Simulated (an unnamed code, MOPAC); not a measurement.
Species: CH$_{3}$Cd (charge +1, singlet). SMILES: [CH3][Cd+]
Structure (B3LYP-D3(BJ)/def2-TZVP (unnamed code) minimum search):
```
C
H 1 1.0845
H 1 1.0845 2 115.26
H 1 1.0845 2 115.26 3 -138.11
Cd 1 2.2011 2 102.77 4 -110.94
```
Charge +1, spin multiplicity 1.

Unscaled harmonic wavenumbers (cm⁻¹) in rising order, each level at its own minimum reached from this structure; the order of modes can differ between levels, and a negative number is imaginary. B3LYP-D3(BJ)/def2-TZVP (unnamed code): 393, 767, 767, 1140, 1423, 1423, 3079, 3227, 3227.

PM6 (MOPAC): 351, 646, 646, 1143, 1234, 1234, 2700, 2700, 2790. Zero-point energy 19.2 against 22.1 kcal/mol; where all levels lie over 400 cm⁻¹, the wavenumbers are on average 0.875 times those of B3LYP-D3(BJ)/def2-TZVP.

HF/3-21G (unnamed code): 439, 821, 821, 1285, 1596, 1596, 3231, 3355, 3355. Zero-point energy 23.6 against 22.1 kcal/mol; where all levels lie over 400 cm⁻¹, the wavenumbers are on average 1.080 times those of B3LYP-D3(BJ)/def2-TZVP.
